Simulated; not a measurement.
`[CH3][Al]([CH3])[CH2]Cl` + H₂O → `[CH3][Al]([CH3])[OH]` + `CCl`  (formal hydrolysis of the Al–C bond)

Gas-phase electronic energies from the program, PBE0-D4/def2-TZVP geometries. CBS: MP2 limit from def2 TZ/QZ plus the TZ coupled-cluster correction, frozen cores. This one scheme is used for every species. DFT in def2-TZVPP. B3LYP here is the variant with VWN-RPA as its local correlation; programs differ in this. One conformer a species, not always the lowest. Close contacts that the SMILES don't draw, and that count in the energies: Cl···Al 2.50 Å in `[CH3][Al]([CH3])[CH2]Cl`.

`[CH3][Al]([CH3])[CH2]Cl`:

```xyz
13

C     0.683    0.591   -1.749
Al    0.033    0.064    0.015
C     1.180   -0.413    1.520
C    -1.911    0.117    0.326
Cl   -1.773   -1.644   -0.236
H    -0.102    0.544   -2.507
H     1.511   -0.041   -2.083
H     1.059    1.620   -1.732
H     1.616    0.484    1.974
H     0.630   -0.939    2.305
H     2.015   -1.048    1.212
H    -2.341    0.072    1.324
H    -2.598    0.592   -0.369
```

H₂O:

```xyz
3

O     0.375    0.048   -0.092
H    -0.357    0.633   -0.299
H    -0.018   -0.681    0.392
```

`[CH3][Al]([CH3])[OH]`:

Z-matrix (Å, degrees):
```
C
Al 1 1.945
H 1 1.095 2 111.5
H 1 1.095 2 111.0 3 -118.4
H 1 1.092 2 111.9 3 121.2
C 2 1.954 1 124.1 3 52.1
O 2 1.705 1 115.8 3 -127.1
H 6 1.094 2 111.9 1 27.5
H 6 1.096 2 110.5 1 -91.2
H 6 1.094 2 112.7 1 149.3
H 7 0.955 2 123.0 1 -179.6
```

`CCl`:

```xyz
5

C    -0.026   -0.142    0.020
Cl    0.295    1.584   -0.227
H     0.393   -0.440    0.979
H     0.441   -0.702   -0.786
H    -1.102   -0.300    0.014
```

(1) Is it downhill or uphill in electronic energy at CCSD(T)/CBS, and by how much? (An estimate is asked.)

(2) What do these levels give: B3LYP-D4, r2SCAN, MP2/def2-TZVPP, SCS-MP2/def2-TZVPP, CCSD/def2-TZVPP, CCSD(T)/def2-TZVPP? (Best estimate.)

Largest T1 diagnostic among the species: 0.011.

Answers

(1) Computed: Downhill: ΔE = -131.6 kJ/mol.

(2) Computed: B3LYP-D4 -138.0, r2SCAN -134.3, MP2/def2-TZVPP -135.7, SCS-MP2/def2-TZVPP -140.7, CCSD/def2-TZVPP -138.2, CCSD(T)/def2-TZVPP -133.7 kJ/mol.

The D4 term adds +9.0 kJ/mol with B3LYP and +5.2 kJ/mol with PBE0; it sums over pairs of atoms, weighted by their polarisabilities, and B3LYP, whose exchange is more repulsive, gets the larger term. In def2-TZVPP, CCSD(T) changes the Hartree–Fock value by +22.9 kJ/mol (the triples alone add +4.5 kJ/mol) and MP2 changes it by +21.0 kJ/mol.

Wall-clock times of runs on species here (3 to 13 atoms): PBE0-D4/def2-TZVPP single point (4 runs), 0.2 to 6.5 s each on 2 to 4 threads; B3LYP-D4/def2-TZVPP single point (4 runs), 0.25 to 10 s each on 2 to 4 threads; PBE0-D4/def2-TZVP vibrational analysis (3 runs), 0.8 s to 4.7 min each on 2 threads; PBE0-D4/def2-TZVP relaxation (4 runs), 0.8 s to 1.9 min each on 2 to 4 threads; CCSD(T)/def2-TZVPP single point (4 runs), 0.3 s to 3.5 min each on 2 to 4 threads. The processor was Arm Neoverse V2 (where recorded). Some hosts were shared, and the program was a development build.
